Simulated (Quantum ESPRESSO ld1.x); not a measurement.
The numbers below are computed, except where a source is named.
Po XXVI, 59 electrons, occupied as [Kr] 4d10 4f13. Level of theory: Dirac Kohn-Sham, BLYP, spin-unpolarised, spherical densities, point nucleus; open shells are shared between the two j in proportion to 2j + 1 (ld1.x of Quantum ESPRESSO 7.5).

Unscreened Slater integrals over Kohn-Sham orbitals (eV). Large and small components are both included.

| integral | value |
|---|---|
| F0(4f7/2,4f7/2) | 61.148 |
| F2(4f7/2,4f7/2) | 31.582 |
| F4(4f7/2,4f7/2) | 20.401 |
| F6(4f7/2,4f7/2) | 14.858 |
| F0(4f7/2,4f5/2) | 61.499 |
| F2(4f7/2,4f5/2) | 31.724 |
| F4(4f7/2,4f5/2) | 20.484 |
| G2(4f7/2,4f5/2) | 31.502 |
| G4(4f7/2,4f5/2) | 20.348 |
| G6(4f7/2,4f5/2) | 14.818 |
| F0(4f7/2,4d5/2) | 60.168 |
| F2(4f7/2,4d5/2) | 30.037 |
| F4(4f7/2,4d5/2) | 19.496 |
| G1(4f7/2,4d5/2) | 33.055 |
| G3(4f7/2,4d5/2) | 21.955 |
| G5(4f7/2,4d5/2) | 15.876 |
| F0(4f7/2,4d3/2) | 60.939 |
| F2(4f7/2,4d3/2) | 30.501 |
| G3(4f7/2,4d3/2) | 22.392 |
| G5(4f7/2,4d3/2) | 16.159 |
| F0(4f7/2,4p3/2) | 60.778 |
| F2(4f7/2,4p3/2) | 30.704 |
| G2(4f7/2,4p3/2) | 25.637 |
| G4(4f7/2,4p3/2) | 18.353 |
| F0(4f5/2,4f5/2) | 61.857 |
| F2(4f5/2,4f5/2) | 31.875 |
| F4(4f5/2,4f5/2) | 20.575 |
| F0(4f5/2,4d5/2) | 60.491 |
| F2(4f5/2,4d5/2) | 30.089 |
| F4(4f5/2,4d5/2) | 19.497 |
| G1(4f5/2,4d5/2) | 32.866 |
| G3(4f5/2,4d5/2) | 21.841 |
| G5(4f5/2,4d5/2) | 15.797 |
| F0(4f5/2,4d3/2) | 61.277 |
| F2(4f5/2,4d3/2) | 30.572 |
| G1(4f5/2,4d3/2) | 33.963 |
| G3(4f5/2,4d3/2) | 22.463 |
| F0(4f5/2,4p3/2) | 61.107 |
| F2(4f5/2,4p3/2) | 30.762 |
| G2(4f5/2,4p3/2) | 25.521 |
| G4(4f5/2,4p3/2) | 18.284 |
| F0(4d5/2,4d5/2) | 60.008 |
| F2(4d5/2,4d5/2) | 30.638 |
| F4(4d5/2,4d5/2) | 20.684 |
| F0(4d5/2,4d3/2) | 60.737 |
| F2(4d5/2,4d3/2) | 30.936 |
| G2(4d5/2,4d3/2) | 30.771 |
| G4(4d5/2,4d3/2) | 20.779 |
| F0(4d5/2,4p3/2) | 60.561 |
| F2(4d5/2,4p3/2) | 31.127 |
| G1(4d5/2,4p3/2) | 39.008 |
| G3(4d5/2,4p3/2) | 24.761 |
| F0(4d3/2,4d3/2) | 61.503 |
| F2(4d3/2,4d3/2) | 31.294 |
| F0(4d3/2,4p3/2) | 61.301 |
| F2(4d3/2,4p3/2) | 31.418 |
| G1(4d3/2,4p3/2) | 38.978 |
| G3(4d3/2,4p3/2) | 24.812 |
| F0(4p3/2,4p3/2) | 61.248 |
| F2(4p3/2,4p3/2) | 31.972 |

Run time: the run behind this needed 1.2 s of wall time on one thread (processor not recorded).
